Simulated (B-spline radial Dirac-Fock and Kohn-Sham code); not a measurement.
Bk²⁺: non-radiative channels of the N5 vacancy

System: berkelium as Bk²⁺, configuration 1s2 2s2 2p6 3s2 3p6 3d10 4s2 4p6 4d10 4f14 5s2 5p6 5d10 5f9 6s2 6p6, inside a Watson sphere of charge -2 and radius 1.8 Å (a model of the Madelung potential; inside it an electron's potential energy is raised by 16.0 eV).

These are calculated numbers from an atomic code on a B-spline grid; the model is independent-particle rates on relativistic LDA orbitals of the hole state (multipoles up to L = 3, Coulomb Auger matrix elements, transition energies from Dirac-Fock). Kinetic energies are configuration averages from the vacuum level; the two-hole energies are estimated from single-hole states.

```tsv
transition	kinetic energy (eV)	width (meV)	share (%)
N5-N6O2	35.51	56.1	0.9
N5-N7O2	50.13	939	14.5
N5-N6O3	114.8	109	1.7
N5-N7O3	129.8	819	12.7
N5-O1O3	227.1	22.2	0.3
N5-N6O4	231.6	54.5	0.8
N5-N6O5	243.4	744	11.5
N5-N7O4	246.2	816	12.6
N5-N7O5	258.5	1430	22.2
N5-O2O3	302.3	25.0	0.4
N5-N7P1	329.4	166	2.6
N5-O1O5	352.8	93.8	1.4
N5-N7P2	355.0	144	2.2
N5-N7P3	368.8	114	1.8
N5-N7O6	382.7	41.4	0.6
N5-N7O7	384.4	74.9	1.2
N5-O2O5	429.4	86.5	1.3
N5-O1O7	477.2	20.8	0.3
N5-O3O5	509.0	113	1.7
N5-O4O5	622.8	114	1.8
N5-O5O5	634.9	126	2.0
N5-O5O6	757.5	57.9	0.9
N5-O5O7	759.6	69.3	1.1
```

Coster-Kronig rates are the weakest part of this model and often come out 1.5 to 2.5 times too large. The listed channels hold 96 % of the non-radiative rate. Summed by principal shells, of 6.47 eV in all: NNO 78.9 %, NOO 13.0 %, NNP 7.1 %, NOP 1.0 %.
